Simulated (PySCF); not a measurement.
H3Sb, charge -1, doublet, at the geometry of the source list (a state made from the parent by changing its charge; the spin is typed, not shown lowest) (core potentials on Sb); HF/def2-SVP, IEF-PCM(n-hexane) (PySCF).

Here is a job for PySCF.
```python
from pyscf import gto, scf, solvent

mol = gto.M(
    atom='''
Sb    0.00730000   -0.01090000    0.74510000
H    -0.88780000   -1.05330000   -0.24620000
H    -0.47700000    1.26950000   -0.23690000
H     1.35750000   -0.20530000   -0.26200000
''',
    basis='def2-svp',
    ecp={'Sb': 'def2-svp'},
    charge=-1,
    spin=1,
    verbose=4,
)

mf = scf.UHF(mol)
mf = mf.PCM()
mf.with_solvent.method = 'IEF-PCM'
mf.with_solvent.eps = 1.8819
mf.kernel()
```

It wrote (shortened):

```
PySCF version 2.14.0

[INPUT] verbose = 4
[INPUT] num. atoms = 4
[INPUT] num. electrons = 27
[INPUT] charge = -1
[INPUT] spin (= nelec alpha-beta = 2S) = 1
[INPUT] symmetry False subgroup None
[INPUT] Mole.unit = angstrom
[INPUT] Symbol           X                Y                Z      unit          X                Y                Z       unit  Magmom
[INPUT]  1 Sb     0.007300000000  -0.010900000000   0.745100000000 AA    0.013795000709  -0.020598014758   1.408034935413 Bohr   0.0
[INPUT]  2 H     -0.887800000000  -1.053300000000  -0.246200000000 AA   -1.677698853389  -1.990448527004  -0.465250571868 Bohr   0.0
[INPUT]  3 H     -0.477000000000   1.269500000000  -0.236900000000 AA   -0.901399361418   2.399007315135  -0.447676118909 Bohr   0.0
[INPUT]  4 H      1.357500000000  -0.205300000000  -0.262000000000 AA    2.565303214097  -0.387960773373  -0.495108244636 Bohr   0.0

nuclear repulsion = 22.255758936149
number of shells = 19
number of NR pGTOs = 82
number of NR cGTOs = 41
basis = def2-svp
ecp = {'Sb': 'def2-svp'}

******** <class 'pyscf.solvent._attach_solvent.PCMUHF'> ********
method = PCMUHF
initial guess = minao
damping factor = 0
level_shift factor = 0
DIIS = <class 'pyscf.scf.diis.CDIIS'>
diis_start_cycle = 1
diis_space = 8
diis_damp = 0
SCF conv_tol = 1e-09
SCF conv_tol_grad = None
SCF max_cycles = 50
direct_scf = True
direct_scf_tol = 1e-13
number electrons alpha = 14  beta = 13
******** <class 'pyscf.solvent.pcm.PCM'> (In testing) ********

WARN: PCM is an experimental feature. It is still in testing.
Features and APIs may be changed in the future.

lebedev_order = 29 (302 grids per sphere)
eps = 1.8819
frozen = False
Set gradient conv threshold to 3.16228e-05
PCM E_diel = -0.117378586269214
Solvent Energy = -0.117378586269214
init E= -214.838174534766

PCM E_diel = -0.05467782836739
Solvent Energy = -0.05467782836739
cycle= 1 E= -240.051686251253  delta_E= -25.2  |g|= 1.27  |ddm|= 6.56
PCM E_diel = -0.0431098675560436
Solvent Energy = -0.0431098675560436
cycle= 2 E= -240.815584459986  delta_E= -0.764  |g|= 0.545  |ddm|= 4.07
PCM E_diel = -0.044037231966751
Solvent Energy = -0.044037231966751
cycle= 3 E= -240.914808941872  delta_E= -0.0992  |g|= 0.0346  |ddm|= 0.843
PCM E_diel = -0.0440609843334084
Solvent Energy = -0.0440609843334084
cycle= 4 E= -240.916340140831  delta_E= -0.00153  |g|= 0.0121  |ddm|= 0.122
PCM E_diel = -0.0440999706009504
Solvent Energy = -0.0440999706009504
cycle= 5 E= -240.916669356218  delta_E= -0.000329  |g|= 0.00383  |ddm|= 0.081
PCM E_diel = -0.0441228246465043
Solvent Energy = -0.0441228246465043
cycle= 6 E= -240.916715237056  delta_E= -4.59e-05  |g|= 0.00164  |ddm|= 0.0427
PCM E_diel = -0.0441366048401544
Solvent Energy = -0.0441366048401544
cycle= 7 E= -240.916726483846  delta_E= -1.12e-05  |g|= 0.000846  |ddm|= 0.0276
PCM E_diel = -0.0441466509295801
Solvent Energy = -0.0441466509295801
cycle= 8 E= -240.916730801501  delta_E= -4.32e-06  |g|= 0.000401  |ddm|= 0.0236
PCM E_diel = -0.044152537051519
Solvent Energy = -0.044152537051519
cycle= 9 E= -240.916731923975  delta_E= -1.12e-06  |g|= 0.000189  |ddm|= 0.0142
PCM E_diel = -0.0441551044071354
Solvent Energy = -0.0441551044071354
cycle= 10 E= -240.916732177323  delta_E= -2.53e-07  |g|= 7.09e-05  |ddm|= 0.00747
PCM E_diel = -0.0441557677546134
Solvent Energy = -0.0441557677546134
cycle= 11 E= -240.916732213543  delta_E= -3.62e-08  |g|= 3.62e-05  |ddm|= 0.00248
PCM E_diel = -0.0441558417614182
Solvent Energy = -0.0441558417614182
cycle= 12 E= -240.916732225548  delta_E= -1.2e-08  |g|= 3.01e-05  |ddm|= 0.000875
PCM E_diel = -0.0441558865422196
Solvent Energy = -0.0441558865422196
cycle= 13 E= -240.916732235864  delta_E= -1.03e-08  |g|= 2.9e-05  |ddm|= 0.000773
PCM E_diel = -0.0441558995625213
Solvent Energy = -0.0441558995625213
cycle= 14 E= -240.91673225204  delta_E= -1.62e-08  |g|= 2.83e-05  |ddm|= 0.00123
PCM E_diel = -0.0441558676563932
Solvent Energy = -0.0441558676563932
cycle= 15 E= -240.916732292325  delta_E= -4.03e-08  |g|= 2.69e-05  |ddm|= 0.00319
PCM E_diel = -0.0441556347132835
Solvent Energy = -0.0441556347132835
cycle= 16 E= -240.91673239105  delta_E= -9.87e-08  |g|= 2.32e-05  |ddm|= 0.00874
PCM E_diel = -0.0441550047806764
Solvent Energy = -0.0441550047806764
cycle= 17 E= -240.916732540478  delta_E= -1.49e-07  |g|= 1.59e-05  |ddm|= 0.0179
PCM E_diel = -0.0441543704639393
Solvent Energy = -0.0441543704639393
cycle= 18 E= -240.916732614478  delta_E= -7.4e-08  |g|= 8.93e-06  |ddm|= 0.0163
PCM E_diel = -0.0441540282747707
Solvent Energy = -0.0441540282747707
cycle= 19 E= -240.916732630041  delta_E= -1.56e-08  |g|= 3.38e-06  |ddm|= 0.00878
PCM E_diel = -0.0441539347144719
Solvent Energy = -0.0441539347144719
cycle= 20 E= -240.916732631404  delta_E= -1.36e-09  |g|= 1.59e-06  |ddm|= 0.00276
PCM E_diel = -0.0441539177957744
Solvent Energy = -0.0441539177957744
cycle= 21 E= -240.916732631485  delta_E= -8.11e-11  |g|= 7.73e-07  |ddm|= 0.000653
PCM E_diel = -0.0441539192904795
Solvent Energy = -0.0441539192904795
Extra cycle  E= -240.916732631487  delta_E= -1.53e-12  |g|= 5.34e-07  |ddm|= 3.18e-06
converged SCF energy = -240.916732631487  <S^2> = 0.76210877  2S+1 = 2.0120723
```
